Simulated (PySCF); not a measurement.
Someone meant to run MP2/STO-3G in PySCF on C2H5O, charge -1, singlet, geometry from GFN2-xTB (in this run its highest filled SCF level lies above zero, so its values depend strongly on the basis, on diffuse functions most of all).

PySCF was given this input:
```python
from pyscf import gto, scf, mp

mol = gto.Mole()
mol.atom = '''
    C     1.11701280   -0.45538201    0.16584940
    C     0.08054857    0.68537464    0.06351505
    O    -1.26679294    0.00053142   -0.21741353
    H    -1.54067912   -0.29799928    0.65522787
    H     0.27418481    1.16455386   -0.94448532
    H     2.12245125   -0.01877928    0.23543440
    H     0.95379974   -1.03911597    1.08571755
    H     1.13921864   -1.19286638   -0.66877288
'''
mol.basis = 'sto-3g'
mol.charge = -1
mol.verbose = 4
mol.build()

mf = scf.RHF(mol)
mf.max_cycle = 2
mf.kernel()

pt = mp.MP2(mf)
pt.kernel()
print('E(MP2) = %.10f' % pt.e_tot)
```

It wrote (shortened):

```

nuclear repulsion = 72.1472498905494
number of shells = 14
number of NR pGTOs = 60
number of NR cGTOs = 20
basis = sto-3g
ecp = {}

******** <class 'pyscf.scf.hf.RHF'> ********
method = RHF
initial guess = minao
damping factor = 0
level_shift factor = 0
DIIS = <class 'pyscf.scf.diis.CDIIS'>
diis_start_cycle = 1
diis_space = 8
diis_damp = 0
SCF conv_tol = 1e-09
SCF conv_tol_grad = None
SCF max_cycles = 2
direct_scf = True
direct_scf_tol = 1e-13
Set gradient conv threshold to 3.16228e-05
Initial guess from minao.
init E= -151.36848832478
  HOMO = -0.076544567233286  LUMO = 0.324500460253283  gap/eV = 10.91299
cycle= 1 E= -151.184165771783  delta_E= 0.184  |g|= 0.47  |ddm|= 3.28
  HOMO = 0.210299167655219  LUMO = 0.904061925287088  gap/eV = 18.87825
cycle= 2 E= -151.274284856994  delta_E= -0.0901  |g|= 0.0737  |ddm|= 0.802
SCF not converged.
SCF energy = -151.274284856994

******** <class 'pyscf.mp.mp2.RMP2'> ********
nocc = 13, nmo = 20
Init E(MP2) = -0.126879896355731
cycle = 1  E_corr(MP2) = -0.128133842357  dE = -0.001253946  norm(t2) = 0.00691772
cycle = 2  E_corr(MP2) = -0.128250141783474  dE = -0.000116299426  norm(t2) = 0.000480853
cycle = 3  E_corr(MP2) = -0.128254852684681  dE = -4.71090121e-06  norm(t2) = 4.89559e-05
cycle = 4  E_corr(MP2) = -0.128255020613856  dE = -1.67929175e-07  norm(t2) = 2.77153e-06
cycle = 5  E_corr(MP2) = -0.128255001685625  dE = 1.89282308e-08  norm(t2) = 1.86317e-07
E(RMP2) = -151.402539858679  E_corr = -0.128255001685625
E(SCS-RMP2) = -151.417562790645  E_corr = -0.143277933651689
E_corr(same-spin) = -0.0122631558127625
E_corr(oppo-spin) = -0.115991845872863
E(MP2) = -151.4025398587
```

**Question.** Why isn't this the intended calculation, and what should change?

**Answer.** The correlated step ran on an unconverged SCF. The run doesn't converge: `SCF not converged.`. Mend: converge the SCF first.
```diff
 mf = scf.RHF(mol)
-mf.max_cycle = 2
 mf.kernel()
```
The mended run converges to -151.40335 Eh.
